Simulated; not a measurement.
`B[O][Al]([Cl])[Cl]` + `CCOCN` → `CC[O][Al]([Cl])[Cl]` + `BOCN`  (formal exchange of groups at the Al–O bond)

Isolated molecules relaxed with PBE0-D4/def2-TZVP; ΔE leaves out vibrations. CCSD(T)/CBS adds triple-zeta CCSD(T) − MP2 to the extrapolated MP2 energy (def2 sets, frozen cores). DFT in def2-TZVPP. B3LYP here is the variant with VWN-RPA as its local correlation; programs differ in this. Each species was taken in one conformer, which may not be the lowest.

| level | ΔE (kJ/mol) |
| --- | --- |
| B3LYP-D4 | 0.4 |
| MP2/def2-TZVPP | 2.9 |

Q: What does CCSD(T)/CBS give? (Estimate.)

A: The calculation gave: +3.2 kJ/mol. The listed levels differ from it by -2.8, -0.3 kJ/mol.

Largest T1 diagnostic among the species: 0.013.

From PBE to PBE0 (25 % exact exchange), in def2-TZVPP and without D4, ΔE moves by +4.7 kJ/mol. In def2-TZVPP, CCSD(T) changes the Hartree–Fock value by −11.3 kJ/mol (the triples alone add −2.2 kJ/mol) and MP2 changes it by −11.0 kJ/mol.

CCSD(T)/CBS has its own doubt, a few kJ/mol and more with outer-core shells, so smaller differences from it don't rank the levels.

Wall times of runs on species here (7 to 14 atoms): PBE0-D4/def2-TZVPP single point (4 runs), 3.1 to 4.6 s each; PBE0-D4/def2-TZVP vibrational analysis (3 runs), 2 to 3.1 min each. They ran on 2 to 4 threads of Arm Neoverse V1 or Intel Xeon at 2.8 GHz. The hosts were shared with other jobs. The program was a development build.
